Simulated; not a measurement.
A set of 12 reactions (substitution), with CCSD(T)/CBS values in kJ/mol:

```
                                                                                  reaction     ΔE
                                                       `C=NC=O` + `CCO` → `CCOC=O` + `C=N`  -44.8
`C[CH2][GeH]([F])[Cl]` + `[OH][Al]([OH])[F]` → `C[O][Al]([OH])[F]` + `[CH3][GeH]([F])[Cl]`   55.1
                                                      `N=C(O)CBr` + HBr → `BrCBr` + `N=CO`   48.1
                           `CC[SiH](F)I` + `[OH][InH][Cl]` → `CC[O][InH][Cl]` + `F[SiH2]I`   93.5
                                                `C[S][MgH]` + `NCS` → `CNCS` + `[MgH][SH]`   -5.8
                                                      `BCBCC#C` + CH₃OH → `BCOC` + `BCC#C`  109.4
                                         `C=CCCCCCC` + `O[SiH3]` → `CCCO[SiH3]` + `C=CCCC`   39.9
                                                    `C#C/C=C/F` + HBr → `F/C=C/Br` + `C#C`   55.3
                                                       `OCOCO` + `N#CO` → `N#COCO` + `OCO`    0.1
                                         `BCN[SiH3]` + `O[SiH3]` → `BCO[SiH3]` + `N[SiH3]`   16.7
                                                `C/C=C(\N)F` + CH₃SH → `C/C=C(\F)SC` + NH₃  -12.5
                         `CC(C)(C)C[Si](C)(F)F` + `O=CO` → `CC(C)(C)OC=O` + `C[Si](C)(F)F`    8.7
```

Isolated molecules relaxed with PBE0-D4/def2-TZVP; ΔE leaves out vibrations. CCSD(T)/CBS adds triple-zeta CCSD(T) − MP2 to the extrapolated MP2 energy (def2 sets, frozen cores). This one scheme is used for every species. Double bonds are as drawn, so ΔE can hold a change between cis and trans. DFT in def2-TZVPP. B3LYP here is the variant with VWN-RPA as its local correlation; programs differ in this. Elements past krypton have def2 core potentials. For Br, Ge, I, In, Mg outer-core shells are correlated without core-valence functions, which leaves a few kJ/mol of doubt a bond. Scalar relativity is left out up to krypton. One conformer a species, not always the lowest.

(1) Give the mean, mean absolute and largest difference (level minus CCSD(T)/CBS, kJ/mol) for: r2SCAN-D4, B3LYP-D4, B2PLYP, r2SCAN, PBE0, B3LYP, HF/def2-TZVPP, SCS-MP2/def2-TZVPP, CCSD/def2-TZVPP, CCSD(T)/def2-TZVPP, MP2/def2-QZVPP, SCS-MP2/def2-QZVPP, HF/CBS(def2), MP2/CBS(def2). (An estimate is asked.)

The largest T1 diagnostic in the set is 0.016, for `C=NC=O` (customary mark 0.02).

CCSD(T)/CBS is a level of theory with its own doubt, and the functionals carry their triple-zeta basis error, so these figures describe this set and don't rank the functionals.

## Answers

(1) The calculation gave: 
| level | mean | mean absolute | largest |
| --- | --- | --- | --- |
| r2SCAN-D4 | 1.1 | 6.0 | 25.6 |
| B3LYP-D4 | -3.3 | 5.8 | -11.9 |
| B2PLYP | -3.9 | 6.0 | -14.7 |
| r2SCAN | 0.5 | 6.4 | 23.8 |
| PBE0 | 1.6 | 5.7 | 18.0 |
| B3LYP | -6.3 | 10.2 | -25.1 |
| HF/def2-TZVPP | -14.1 | 18.6 | -102.9 |
| SCS-MP2/def2-TZVPP | -2.4 | 3.1 | -15.0 |
| CCSD/def2-TZVPP | -2.4 | 4.2 | -19.8 |
| CCSD(T)/def2-TZVPP | -0.9 | 2.1 | 4.1 |
| MP2/def2-QZVPP | 3.2 | 3.9 | 14.4 |
| SCS-MP2/def2-QZVPP | -1.8 | 2.3 | -14.0 |
| HF/CBS(def2) | -14.3 | 18.9 | -102.2 |
| MP2/CBS(def2) | 3.6 | 4.7 | 15.0 |

Wall times of runs on species here (2 to 24 atoms): PBE0-D4/def2-TZVPP single point (46 runs), 0.35 to 15 s each on 2 to 6 threads, plus one NVIDIA H100 GPU for 4 of the runs; r2SCAN-D4/def2-TZVPP single point (46 runs), 0.65 to 18 s each on 2 to 6 threads, plus one NVIDIA H100 GPU for 4 of the runs; MP2/def2-QZVPP single point (32 runs), 2.8 to 38 s each on 2 to 6 threads, plus one NVIDIA H100 GPU for 7 of the runs; PBE0-D4/def2-TZVP relaxation (46 runs), 2.4 to 66 s each on 2 to 6 threads, plus one NVIDIA H100 GPU for 7 of the runs; CCSD(T)/def2-TZVPP single point (46 runs), 0.89 s to 15 min each on 2 to 6 threads, plus one NVIDIA H100 GPU for 9 of the runs; PBE0-D4/def2-TZVP vibrational analysis (34 runs), 3.5 s to 4.3 min each on 2 to 4 threads. They ran on various AMD EPYC, Arm Neoverse and Intel Xeon processors (where recorded). Some hosts and some GPUs were shared, and the program was a development build.
